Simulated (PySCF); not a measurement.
Highest occupied level (eV) of eight silicon and germanium compounds: PBE beside HF, computed with PySCF for isolated molecules in the bases named; differences from unrounded values. The eight are the first of their class met in an unordered collection, after screening for sound electronic states; none was chosen by its value. Each molecule has one DFT geometry for both levels.

```json
[
 {"molecule": "Si(Cl)2(F)(SiH3) (Cl2FH3Si2), SMILES F[Si](Cl)([SiH3])Cl", "basis": "def2-TZVP", "HF": "-11.71"},
 {"molecule": "C3H9NSi2, SMILES CC1=NC[SiH2][SiH2]1", "basis": "def2-TZVP", "HF": "-9.40"},
 {"molecule": "ClGeH5SSi, SMILES [S]([SiH2]Cl)[GeH3]", "basis": "def2-TZVP", "HF": "-10.38"},
 {"molecule": "C2H5FOSi2, SMILES O=C1C[SiH2][Si@@H]1F", "basis": "def2-TZVP", "HF": "-9.97"},
 {"molecule": "C₃H₅NOSi, SMILES C1=CN=C[Si@H]1O", "basis": "def2-TZVP", "HF": "-9.61"},
 {"molecule": "CH₆ClFOSi₂, SMILES C[SiH2][Si@](O)(F)Cl", "basis": "def2-TZVP", "HF": "-11.42"},
 {"molecule": "C4H3FSi, SMILES C#C[SiH](F)C#C", "basis": "def2-TZVP", "HF": "-11.14"},
 {"molecule": "C₂H₄ClFSi₂, SMILES F[SiH2]C#C[SiH2]Cl", "basis": "def2-TZVP", "HF": "-11.26"}
]
```

Question: Estimate the PBE values and say how PBE differs from HF over the set. (The exact figures need the calculation; the answer reports its results.)

Answer: 
```csv
molecule,PBE,difference
"Si(Cl)2(F)(SiH3) (Cl2FH3Si2), SMILES F[Si](Cl)([SiH3])Cl",-7.60,4.12
"C3H9NSi2, SMILES CC1=NC[SiH2][SiH2]1",-5.32,4.08
"ClGeH5SSi, SMILES [S]([SiH2]Cl)[GeH3]",-6.43,3.95
"C2H5FOSi2, SMILES O=C1C[SiH2][Si@@H]1F",-5.54,4.44
"C₃H₅NOSi, SMILES C1=CN=C[Si@H]1O",-5.73,3.89
"CH₆ClFOSi₂, SMILES C[SiH2][Si@](O)(F)Cl",-7.28,4.15
"C4H3FSi, SMILES C#C[SiH](F)C#C",-7.29,3.84
"C₂H₄ClFSi₂, SMILES F[SiH2]C#C[SiH2]Cl",-7.38,3.89
```
PBE lies below HF in 0 and above it in 8 of the eight; the mean signed difference is 4.04 and the largest 4.44 eV.
